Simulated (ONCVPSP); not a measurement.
**Sm (Z = 62): ONCV pseudisation with PBE, non-relativistic reference atom.**

The input file (ONCVPSP 4.0.1):

```
# ATOM AND REFERENCE CONFIGURATION
# atsym  z   nc   nv     iexc    psfile
  Sm 62.00   10    4        4      upf
#
#   n    l    f
    1    0    2.00
    2    0    2.00
    2    1    6.00
    3    0    2.00
    3    1    6.00
    3    2   10.00
    4    0    2.00
    4    1    6.00
    4    2   10.00
    4    3    5.00
    5    0    2.00
    5    1    6.00
    5    2    1.00
    6    0    1.00
#
# PSEUDOPOTENTIAL AND OPTIMIZATION
# lmax
    2
#
#   l,   rc,      ep,       ncon, nbas, qcut
    0    2.75    0.00    3    8    5.70
    1    2.40    0.00    4    7    7.30
    2    3.25    0.00    4    9    4.60
#
# LOCAL POTENTIAL
# lloc, lpopt,  rc(5),   dvloc0
    4    4    1.55    6.00
#
# VANDERBILT-KLEINMAN-BYLANDER PROJECTORs
# l, nproj, debl
    0    2    3.70
    1    2    3.40
    2    2    0.70
#
# MODEL CORE CHARGE
# icmod, fcfact, rcfact
    3    5.00    1.25
#
# LOG DERIVATIVE ANALYSIS
# epsh1, epsh2, depsh
   -3.00    5.00    0.02
#
# OUTPUT GRID
# rlmax, drl
    6.00    0.01
#
# TEST CONFIGURATIONS
# ncnf
    4
# nvcnf
#   n    l    f
    4
    5    0    2.00
    5    1    6.00
    5    2    1.00
    6    0    2.00
#
    4
    5    0    2.00
    5    1    6.00
    5    2    1.00
    6    0    0.00
#
    4
    5    0    2.00
    5    1    6.00
    5    2    0.00
    6    0    0.00
#
    5
    5    0    2.00
    5    1    6.00
    5    2    0.00
    6    0    2.00
    6    1    1.00
#
```

Command:

```bash
oncvpspnr.x < Sm.dat > Sm.out
```

The program printed (shortened: citation, most of the input echo, consistency checks and plot data are left out):

```
ONCVPSP  (Optimized Norm-Conservinng Vanderbilt PSeudopotential)
scalar-relativistic version 4.0.1

#   n    l    f        energy (Ha)
    1    0    2.00    -1.6191229E+03
    2    0    2.00    -2.5618688E+02
    2    1    6.00    -2.4330471E+02
    3    0    2.00    -5.6320284E+01
    3    1    6.00    -5.0641431E+01
    3    2   10.00    -4.0062714E+01
    4    0    2.00    -1.1386169E+01
    4    1    6.00    -9.1965958E+00
    4    2   10.00    -5.3137011E+00
    4    3    5.00    -6.6198050E-01
    5    0    2.00    -1.7486756E+00
    5    1    6.00    -1.1548665E+00
    5    2    1.00    -3.3498490E-01
    6    0    1.00    -3.1107080E-01

Reference configufation results
  iterations    25
  all-electron total energy (Ha)   -1.00371273D+04

Begin loop to  construct optimized pseudo wave functions
and semi-local pseudopoentials for all angular momenta

Calculating optimized projector #   1

 for l=   0

    Fraction of norm inside rc  0.984760
    Optimizing pswf for qcut=   5.70 a_B^-1,  ecut=  16.24 Ha
    Residual kinetic energy error=  6.54D-09 Ha

    Energy error per electron        Cutoff
         Ha          eV             Ha
         0.01000     0.27211        5.47
         0.00100     0.02721        8.47
         0.00010     0.00272       10.60
         0.00001     0.00027       12.36

Calculating optimized projector #   2

 for l=   0

    Fraction of norm inside rc  0.154259
    Optimizing pswf for qcut=   5.70 a_B^-1,  ecut=  16.24 Ha
    Residual kinetic energy error=  8.00D-09 Ha

    Energy error per electron        Cutoff
         Ha          eV             Ha
         0.01000     0.27211        2.78
         0.00100     0.02721        7.87
         0.00010     0.00272       10.32
         0.00001     0.00027       12.24

   Wellstate for l =  1  n =  8
     eigenvalue =   2.2451
     asymptotic potential =   2.7451
     half-point radius =  4.4908

Calculating optimized projector #   1

 for l=   1

    Fraction of norm inside rc  0.898156
    Optimizing pswf for qcut=   7.31 a_B^-1,  ecut=  26.70 Ha
    Residual kinetic energy error=  2.18D-08 Ha

    Energy error per electron        Cutoff
         Ha          eV             Ha
         0.01000     0.27211        8.27
         0.00100     0.02721       13.89
         0.00010     0.00272       17.67
         0.00001     0.00027       20.60

Calculating optimized projector #   2

 for l=   1

    Fraction of norm inside rc  0.135249
    Optimizing pswf for qcut=   7.31 a_B^-1,  ecut=  26.70 Ha
    Residual kinetic energy error=  5.51D-08 Ha

    Energy error per electron        Cutoff
         Ha          eV             Ha
         0.01000     0.27211        9.97
         0.00100     0.02721       15.79
         0.00010     0.00272       19.26
         0.00001     0.00027       21.91

   Wellstate for l =  2  n =  7
     eigenvalue =   0.3650
     asymptotic potential =   0.8650
     half-point radius =  8.3761

Calculating optimized projector #   1

 for l=   2

    Fraction of norm inside rc  0.791824
    Optimizing pswf for qcut=   4.60 a_B^-1,  ecut=  10.59 Ha
    Residual kinetic energy error=  4.78D-07 Ha

    Energy error per electron        Cutoff
         Ha          eV             Ha
         0.01000     0.27211        5.18
         0.00100     0.02721        6.85
         0.00010     0.00272        8.24
         0.00001     0.00027        9.21

Calculating optimized projector #   2

 for l=   2

    Fraction of norm inside rc  0.126971
    Optimizing pswf for qcut=   4.60 a_B^-1,  ecut=  10.59 Ha
    Residual kinetic energy error=  9.52D-07 Ha

    Energy error per electron        Cutoff
         Ha          eV             Ha
         0.01000     0.27211        5.00
         0.00100     0.02721        6.85
         0.00010     0.00272        8.34
         0.00001     0.00027        9.47

Construct Vanderbilt / Kleinmman-Bylander projectors

B matrix Hermiticity error, ll=   0
   1   2    1.8828E-09

  Orthonormal projector coefficients -1.6465E+00  8.0321E-01

B matrix Hermiticity error, ll=   1
   1   2    3.6895E-08

  Orthonormal projector coefficients  1.2189E+00 -6.9195E-01

B matrix Hermiticity error, ll=   2
   1   2   -1.3453E-09

  Orthonormal projector coefficients  1.8833E+01 -3.1955E-01

Model core correction analysis
  based on d2Exc/dn_idn_j

d2excae - all-electron derivatives

   -2.553284D-02   -2.329647D-02   -1.221915D-02   -2.226858D-03
   -2.329647D-02   -2.298591D-02   -1.514394D-02   -3.326819D-03
   -1.221877D-02   -1.514367D-02   -2.035838D-02   -1.550380D-02
   -2.225091D-03   -3.323140D-03   -1.550091D-02   -3.494299D-02

d2excps - pseudofunction derivatives with no core correction

   -3.772131D-02   -2.814493D-02   -1.300656D-02   -3.744468D-03
   -2.814547D-02   -2.742659D-02   -1.661140D-02   -3.861842D-03
   -1.300605D-02   -1.661099D-02   -2.179421D-02   -1.592461D-02
   -3.743724D-03   -3.857874D-03   -1.592098D-02   -3.564462D-02

rms 2nd derivative error    3.782641E-03

rmatch, rhocmatch    1.1646    4.1511

Teter function model core charge with specified parameters

d2excps - pseudofunction derivatives with core correction

   -2.466744D-02   -2.271017D-02   -1.204167D-02   -2.304215D-03
   -2.270993D-02   -2.413926D-02   -1.605695D-02   -3.298711D-03
   -1.204110D-02   -1.605658D-02   -2.177205D-02   -1.580571D-02
   -2.302263D-03   -3.294694D-03   -1.580208D-02   -3.547723D-02

rms 2nd derivative error    6.603155E-04

Pseudoatom total energy  -34.438145

Diagnostic tests using Vanderbilt-Kleinman-Bylander pseudopotentials
  1 or more projectors used as specified by nproj input data

   l    rcore       rmatch      e in        delta e   norm test  slope test

   0   2.7559875   2.8396653  -1.7486756  -0.0000002   0.9999993   0.9999992
   0   2.7559875   2.8396653  -0.3110708   0.0000007   1.0000029   0.9999923

   1   2.4017273   2.4746489  -1.1548665   0.0000000   1.0000000   1.0000001
   1   2.4017273   2.4746489   2.2451335   0.0000001   1.0000000   1.0000000

   2   3.2585224   3.3574582  -0.3349849  -0.0000000   0.9999999   0.9999997
   2   3.2585224   3.3574582   0.3650151   0.0000000   1.0000000   1.0000000

 Testing for bound ghosts
   n   l    E NL Schr. Eq   E Basis Diag.   E Cutoff

   1   0       -1.748676       -1.748611     34.97
   2   0       -0.311070       -0.306894     34.97

   2   1       -1.154866       -1.154808     38.81

   3   2       -0.334985       -0.334927     41.79

 Testing for highly-localized positive-energy ghosts
       l    <radius>/rc     E Basis Diag.   E Cutoff

Test configuration 0

   n   l     f        eae           eps        diff
   1   0  2.0000-1619.12291736
   2   0  2.0000 -256.18688485
   2   1  6.0000 -243.30470599
   3   0  2.0000  -56.32028406
   3   1  6.0000  -50.64143129
   3   2 10.0000  -40.06271408
   4   0  2.0000  -11.38616855
   4   1  6.0000   -9.19659579
   4   2 10.0000   -5.31370107
   4   3  5.0000   -0.66198050
   5   0  2.0000   -1.74867560   -1.74867579   -1.90D-07
   5   1  6.0000   -1.15486650   -1.15486646    3.53D-08
   5   2  1.0000   -0.33498490   -0.33498495   -4.57D-08
   6   0  1.0000   -0.31107080   -0.31107005    7.45D-07

    Total energies and differences
      AE_ref= -1.00371273D+04  AE_tst= -1.00371273D+04  dif=  0.00D+00
      PS_ref= -3.44381448D+01  PS_tst= -3.44381448D+01  dif= -3.41D-13
      PSP excitation error=  3.41D-13

Test configuration 1

   n   l     f        eae           eps        diff
   1   0  2.0000-1618.90110921
   2   0  2.0000 -255.96588240
   2   1  6.0000 -243.08364071
   3   0  2.0000  -56.09945938
   3   1  6.0000  -50.42059361
   3   2 10.0000  -39.84188032
   4   0  2.0000  -11.16538296
   4   1  6.0000   -8.97582372
   4   2 10.0000   -5.09298600
   4   3  5.0000   -0.44153003
   5   0  2.0000   -1.52860128   -1.52744378    1.16D-03
   5   1  6.0000   -0.93521337   -0.93466039    5.53D-04
   5   2  1.0000   -0.12735625   -0.12733667    1.96D-05
   6   0  2.0000   -0.13582040   -0.13590034   -7.99D-05

    Total energies and differences
      AE_ref= -1.00371273D+04  AE_tst= -1.00373490D+04  dif= -2.22D-01
      PS_ref= -3.44381448D+01  PS_tst= -3.46599631D+01  dif= -2.22D-01
      PSP excitation error=  5.96D-05

Test configuration 2

   n   l     f        eae           eps        diff
   1   0  2.0000-1619.38389285
   2   0  2.0000 -256.44661371
   2   1  6.0000 -243.56454655
   3   0  2.0000  -56.57948270
   3   1  6.0000  -50.90066005
   3   2 10.0000  -40.32197997
   4   0  2.0000  -11.64529952
   4   1  6.0000   -9.45571277
   4   2 10.0000   -5.57274592
   4   3  5.0000   -0.92041400
   5   0  2.0000   -2.00581641   -2.00797872   -2.16D-03
   5   1  6.0000   -1.41036426   -1.41141729   -1.05D-03
   5   2  1.0000   -0.57324960   -0.57319763    5.20D-05

    Total energies and differences
      AE_ref= -1.00371273D+04  AE_tst= -1.00367204D+04  dif=  4.07D-01
      PS_ref= -3.44381448D+01  PS_tst= -3.40314290D+01  dif=  4.07D-01
      PSP excitation error=  1.68D-04

Test configuration 3

   n   l     f        eae           eps        diff
   1   0  2.0000-1619.80117876
   2   0  2.0000 -256.86634510
   2   1  6.0000 -243.98438535
   3   0  2.0000  -56.99516026
   3   1  6.0000  -51.31648427
   3   2 10.0000  -40.73858426
   4   0  2.0000  -12.06003838
   4   1  6.0000   -9.87055616
   4   2 10.0000   -5.98785063
   4   3  5.0000   -1.33289199
   5   0  2.0000   -2.40818294   -2.41238716   -4.20D-03
   5   1  6.0000   -1.80293802   -1.80547578   -2.54D-03

    Total energies and differences
      AE_ref= -1.00371273D+04  AE_tst= -1.00359760D+04  dif=  1.15D+00
      PS_ref= -3.44381448D+01  PS_tst= -3.32871928D+01  dif=  1.15D+00
      PSP excitation error=  3.70D-04

Test configuration 4

   n   l     f        eae           eps        diff
   1   0  2.0000-1619.02939867
   2   0  2.0000 -256.09747566
   2   1  6.0000 -243.21512221
   3   0  2.0000  -56.22898510
   3   1  6.0000  -50.55017619
   3   2 10.0000  -39.97195890
   4   0  2.0000  -11.29487294
   4   1  6.0000   -9.10543118
   4   2 10.0000   -5.22294228
   4   3  5.0000   -0.57052467
   5   0  2.0000   -1.65325886   -1.65160741    1.65D-03
   5   1  6.0000   -1.05349757   -1.05295465    5.43D-04
   6   0  2.0000   -0.18184264   -0.18183058    1.21D-05
   6   1  1.0000   -0.08472398   -0.08490313   -1.79D-04

    Total energies and differences
      AE_ref= -1.00371273D+04  AE_tst= -1.00372481D+04  dif= -1.21D-01
      PS_ref= -3.44381448D+01  PS_tst= -3.45594082D+01  dif= -1.21D-01
      PSP excitation error=  4.55D-04
```

oncvpspnr.x prints “scalar-relativistic version” in its banner although the run is non-relativistic.

The run took about 4.4 s on one core of a shared server CPU.
